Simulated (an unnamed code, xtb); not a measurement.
**Relative energy of two isomers of CHF3OSi**

Structure a: `O=C[Si](F)(F)F`, a singlet. Structure b: `O=C(F)[SiH](F)F`, a singlet. Both are isolated molecules in the gas phase, relaxed with PBE0-D3(BJ)/def2-SVP, each in the lowest conformer that the search found.

a (Å):

```xyz
7

C    -0.0860   -1.3456   -0.2044
F     0.0147    0.9324    1.5577
F    -0.4136    1.4206   -0.9432
F    -2.2974    0.3782    0.5106
O    -0.8361   -2.2840   -0.2681
Si   -0.7255    0.3939    0.2446
H     1.0123   -1.4694   -0.4082
```

b (Å):

```yaml
atoms:
  - { symbol: C, position_ang: [-1.4474, -2.0650, 0.2392] }
  - { symbol: F, position_ang: [-1.4788, -2.2486, -1.0884] }
  - { symbol: F, position_ang: [0.6822, -0.1651, 0.1624] }
  - { symbol: F, position_ang: [-1.7468, 0.7703, 0.0848] }
  - { symbol: O, position_ang: [-1.7950, -2.9127, 0.9879] }
  - { symbol: Si, position_ang: [-0.8002, -0.3406, 0.7558] }
  - { symbol: H, position_ang: [-0.7923, -0.1988, 2.2207] }
```

Runs give these differences E(b) − E(a): GFN2-xTB +15.4 kcal/mol; HF/STO-3G +6.3 kcal/mol (at GFN2-xTB geometries); r2SCAN-D4/def2-SVP +23.6 kcal/mol (at GFN2-xTB geometries).

Q: Estimate E(b) − E(a) at the level CCSD(T)/def2-SVP + ΔMP2/def2-TZVPP.

A: Calculated at CCSD(T)/def2-SVP + ΔMP2/def2-TZVPP: E(b) − E(a) = +32.3 kcal/mol, so structure a lies lower.

How the difference moves with the method:

```
                             level              geometry  E(b) − E(a) (kcal/mol)  departure from the last row (kcal/mol)  job, with rough time for the two
                          GFN2-xTB              GFN2-xTB                     +15.4                                   −16.9                      optimisation
                         HF/STO-3G              GFN2-xTB                      +6.3                                   −26.0               single point, 1.5 s
                r2SCAN-D4/def2-SVP              GFN2-xTB                     +23.6                                    −8.7               single point, 9.9 s
              PBE0-D3(BJ)/def2-SVP  PBE0-D3(BJ)/def2-SVP                     +23.5                                    −8.8             optimisation, 6.5 min
                       HF/def2-SVP  PBE0-D3(BJ)/def2-SVP                     +28.0                                    −4.3           part of the CCSD(T) run
                      MP2/def2-SVP  PBE0-D3(BJ)/def2-SVP                     +27.6                                    −4.7           part of the CCSD(T) run
                  CCSD(T)/def2-SVP  PBE0-D3(BJ)/def2-SVP                     +27.1                                    −5.2                      single point
CCSD(T)/def2-SVP + ΔMP2/def2-TZVPP  PBE0-D3(BJ)/def2-SVP                     +32.3                                                        single point, 97 s
```

As drawn, b has 1 C–F, 1 Si–H in place of 1 F–Si, 1 C–H.

None of the levels shown reverses the order. The largest departure from CCSD(T)/def2-SVP + ΔMP2/def2-TZVPP is that of HF/STO-3G, 26.0 kcal/mol. The last row adds to CCSD(T) the change of the MP2 difference between the two basis sets, here +5.2 kcal/mol, a large step that makes the value less sure.

With harmonic frequencies from PBE0-D3(BJ)/def2-SVP (ideal gas, rigid rotor, one conformer each, 298.15 K, 1 atm): on the last row, ΔE + ΔZPE = +31.6 kcal/mol. A mode under 50 cm⁻¹ makes harmonic enthalpies and free energies unreliable, so none is given.

The correlated steps freeze 10 core orbitals. Run with the unnamed code, xtb 6.7.1; the last row on 1 thread of AMD EPYC (Zen 3) on a shared host.
